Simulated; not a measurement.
Reaction (silylene formation by 1,1-elimination): `C=C[SiH2]CN` → `C=CCN` + `[SiH2]`

Computed with an electronic-structure code on PBE0-D4/def2-TZVP structures; ΔE is electronic, products minus reactants. CCSD(T)/CBS adds triple-zeta CCSD(T) − MP2 to the extrapolated MP2 energy (def2 sets, frozen cores). This one scheme is used for every species. Functionals use def2-TZVPP. B3LYP here is the variant with VWN-RPA as its local correlation; programs differ in this. Each species was taken in one conformer, which may not be the lowest.

| level | ΔE (kJ/mol) | difference from CCSD(T)/CBS |
| --- | --- | --- |
| revPBE-D4 | 251.4 | 2.2 |
| BHLYP-D4 | 252.3 | 3.1 |
| B2PLYP | 243.3 | -5.9 |
| PBE-QIDH | 263.7 | 14.5 |
| r2SCAN | 268.8 | 19.6 |
| B3LYP | 231.3 | -17.9 |
| BHLYP | 239.5 | -9.7 |
| LC-ωPBE | 264.2 | 15.0 |
| CCSD/def2-TZVPP | 235.3 | -13.9 |
| HF/CBS(def2) | 222.0 | -27.2 |
| CCSD(T)/CBS | 249.2 | 0 |

Largest T1 diagnostic among the species: 0.014.

The D4 term adds +14.7 kJ/mol with B3LYP and +8.1 kJ/mol with PBE0; it sums over pairs of atoms, weighted by their polarisabilities, and B3LYP, whose exchange is more repulsive, gets the larger term. From PBE to PBE0 (25 % exact exchange), in def2-TZVPP and without D4, ΔE moves by +6.2 kJ/mol. In def2-TZVPP, CCSD(T) changes the Hartree–Fock value by +19.9 kJ/mol (the triples alone add +5.9 kJ/mol) and MP2 changes it by +40.5 kJ/mol.

CCSD(T)/CBS has its own doubt, a few kJ/mol and more with outer-core shells, so smaller differences from it don't rank the levels.

Wall-clock times of runs on species here (3 to 14 atoms): revPBE-D4/def2-TZVPP single point (3 runs), 0.2 to 4 s each; PBE-D4/def2-TZVPP single point (3 runs), 0.3 to 4.9 s each; PBE0-D4/def2-TZVP relaxation (3 runs), 1.3 to 72 s each; PBE0-D4/def2-TZVP vibrational analysis (3 runs), 0.9 s to 6.5 min each. They ran on 2 to 4 threads (processor not recorded). The program was a development build.
